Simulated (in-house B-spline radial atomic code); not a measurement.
# Binding energies in Hs2+

NIST's tabulated ground configuration is [Rn] 5f14 6d5 7s1; each binding energy is the energy of the ion with one electron taken from that subshell, relaxed, less that of the parent. All numbers are computed (Dirac-Hartree-Fock, average of configuration; Fermi nucleus of rms radius 5.96664 fm) with a radial B-spline atomic code at the basis-set limit, not measured. Energies include first-order Breit, QED and recoil terms.

```json
{"subshell": "2p1/2", "X-ray name": "L2", "binding energy (eV)": "33734", "-ε (eV)": "34027.1", "relaxation (eV)": "82.6"}
{"subshell": "2p3/2", "X-ray name": "L3", "binding energy (eV)": "25016.4", "-ε (eV)": "25188.7", "relaxation (eV)": "71.9"}
{"subshell": "3p1/2", "X-ray name": "M2", "binding energy (eV)": "8831.2", "-ε (eV)": "8923.2", "relaxation (eV)": "46.4"}
{"subshell": "3p3/2", "X-ray name": "M3", "binding energy (eV)": "6726.7", "-ε (eV)": "6788.4", "relaxation (eV)": "40.5"}
{"subshell": "4p1/2", "X-ray name": "N2", "binding energy (eV)": "2425.2", "-ε (eV)": "2460.2", "relaxation (eV)": "23.4"}
{"subshell": "4p3/2", "X-ray name": "N3", "binding energy (eV)": "1830.3", "-ε (eV)": "1855.3", "relaxation (eV)": "20.2"}
{"subshell": "4f5/2", "X-ray name": "N6", "binding energy (eV)": "891.2", "-ε (eV)": "913.0", "relaxation (eV)": "21.6"}
{"subshell": "4f7/2", "X-ray name": "N7", "binding energy (eV)": "863.1", "-ε (eV)": "883.8", "relaxation (eV)": "21.2"}
{"subshell": "5p1/2", "X-ray name": "O2", "binding energy (eV)": "586.4", "-ε (eV)": "599.8", "relaxation (eV)": "10.5"}
{"subshell": "5p3/2", "X-ray name": "O3", "binding energy (eV)": "424.3", "-ε (eV)": "433.8", "relaxation (eV)": "8.6"}
{"subshell": "6p1/2", "X-ray name": "P2", "binding energy (eV)": "99.68", "-ε (eV)": "103.08", "relaxation (eV)": "2.86"}
{"subshell": "5f5/2", "X-ray name": "-", "binding energy (eV)": "71.94", "-ε (eV)": "77.53", "relaxation (eV)": "5.81"}
{"subshell": "6p3/2", "X-ray name": "P3", "binding energy (eV)": "67.88", "-ε (eV)": "69.84", "relaxation (eV)": "1.85"}
{"subshell": "5f7/2", "X-ray name": "-", "binding energy (eV)": "67.55", "-ε (eV)": "72.81", "relaxation (eV)": "5.57"}
{"subshell": "6d", "X-ray name": "-", "binding energy (eV)": "26.97", "-ε (eV)": "27.82", "relaxation (eV)": "0.88"}
{"subshell": "7s", "X-ray name": "-", "binding energy (eV)": "26.29", "-ε (eV)": "26.69", "relaxation (eV)": "0.31"}
```

Relaxation = -ε minus the binding energy without Breit, QED and recoil terms.

What does it cost to remove both a 5p3/2 and a 6d electron?

464.51 eV, which is 13.28 eV more than the two single binding energies together.

What does it cost to remove both a 6d and a 7s electron?

63.02 eV, which is 9.765 eV more than the two single binding energies together.

What does it cost to remove both a 3p3/2 and a 6d electron?

6767 eV, which is 13.39 eV more than the two single binding energies together.

Run times: 42 timed runs behind this took 1.8 to 2.6 s of wall time each (median 2 s), on one thread (processor not recorded).
